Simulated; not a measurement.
Reaction (redistribution): `C=N[SiH](N)Cl` + `N[SiH2][O][GeH2][NH2]` → `[NH2][GeH2][O][SiH](N)Cl` + `C=N[SiH2]N`

Isolated molecules relaxed with PBE0-D4/def2-TZVP; ΔE leaves out vibrations. CCSD(T)/CBS is the MP2 limit (def2-TZVPP, def2-QZVPP) plus CCSD(T) − MP2 in def2-TZVPP, frozen cores. DFT in def2-TZVPP. For Ge outer-core shells are correlated without core-valence functions, which leaves a few kJ/mol of doubt a bond. Scalar relativity is left out up to krypton. One conformer a species, not always the lowest.

| level | ΔE (eV) |
| --- | --- |
| r2SCAN-D4 | -0.05 |
| ωB97X-V | -0.05 |
| B2PLYP | -0.04 |
| r2SCAN | -0.05 |
| SCS-MP2/def2-TZVPP | -0.05 |
| HF/def2-QZVPP | -0.04 |
| MP2/def2-QZVPP | -0.05 |
| SCS-MP2/def2-QZVPP | -0.04 |

Problem. What does CCSD(T)/CBS give? (Estimate.)

Solution. The calculation gave: -0.05 eV. The listed levels differ from it by 0.00, 0.00, 0.01, 0.00, 0.00, 0.01, 0.00, 0.01 eV.

Largest T1 diagnostic among the species: 0.012.

CCSD(T)/CBS has its own doubt, a few kJ/mol and more with outer-core shells, so smaller differences from it don't rank the levels.

Wall-clock times of runs on species here: PBE0-D4/def2-TZVP vibrational analysis (2 runs), 2.2 to 2.3 min each. They ran on 2 to 4 threads of Arm Neoverse V2 or Intel Xeon Platinum 8488C. Shared hosts; development build.
